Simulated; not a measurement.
An input meant for ReO3(vinyl) (C₂H₃O₃Re) (charge 0, singlet).

```yaml
crystal:
  periodic: [false, false, false]
  atoms:
    - {symbol: Re, position_ang: [0.504283, 1.066706, 0.752551]}
    - {symbol: O, position_ang: [0.970299, 0.642335, 2.344296]}
    - {symbol: O, position_ang: [1.838392, 1.231847, -0.305766]}
    - {symbol: O, position_ang: [-0.519047, 2.439307, 0.743549]}
    - {symbol: C, position_ang: [-0.614543, -0.495243, 0.038019]}
    - {symbol: C, position_ang: [-0.306323, -1.176526, -1.079316]}
    - {symbol: H, position_ang: [-1.510242, -0.763141, 0.619209]}
    - {symbol: H, position_ang: [0.575172, -0.941470, -1.685416]}
    - {symbol: H, position_ang: [-0.937992, -2.003815, -1.427137]}
basis:
  gaussian: {orbitals: def2-TZVP, final_grid: {core_spheres: 8, valence_spheres: 7, degree: 23}}
hamiltonian: {xc: {name: HF}}
correlation: {method: mp2, frozen_orbitals: {Re: 9}}
scf: {omitted_lower_state_checks: [starts]}
```

```sh
$ dft run in.yaml --threads 4 --pin off --events-out ev --progress --plain --max-ram 8704MiB
```

Output, abridged:

```
Functional definition: HF
Error: "frozen_orbitals" has no count for O
```

(1) Something in this input is off. What?

Answers

(1) Frozen orbitals are typed for one element alone, and the program wants a count for each (the count typed has to fit that element's core, too). The input was rejected before any iteration.

Cost: the run behind this (9 atoms in its input) lasted 0.05 s of wall time on 4 threads of Intel Xeon 6975P-C. The host was shared, so the time is rough. The program was a development build.
